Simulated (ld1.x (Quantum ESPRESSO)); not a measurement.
# hydrogen: RRKJ pseudisation with LDA (PZ), non-relativistic reference atom.

```
Element                 : hydrogen
Generator               : ld1.x (Quantum ESPRESSO) 7.5
Type                    : norm-conserving RRKJ (Kleinman–Bylander form)
Functional              : LDA (PZ)
Relativity              : non-relativistic
Frozen core             : none
Valence charge          : 1
Reference configuration : 1s1
Partial waves           : 1s (bound): rc 0.95 bohr; 2p channel at 6.33 Ry: rc 0.95 bohr
Local potential         : all-electron potential smoothed inside 0.90 bohr (lloc = -2)
Core correction         : none
rho0                    : 0.01
```

All-electron outer shells of the reference configuration (LDA (PZ), non-relativistic, ld1.x):

```csv
shell,level (eV),outermost node (bohr),outermost maximum (bohr)
1s,-6.36,–,1.05
```

Results:

```
Cutoffs needed : 140 Ry and 180 Ry (the cutoffs (Ry, on a coarse ladder) from which the occupation-weighted sum of valence levels, in a spherical-Bessel basis at the reference potential, stays within 10 and 1 mRy of its value at 400 Ry)
Ghost test     : no extra level below or beside the all-electron valence levels (s, p, d, f tested) (spherical-Bessel basis up to 400 Ry, 20 bohr box)
```

Generation and tests took about 0.21 s on one core of a shared server CPU.
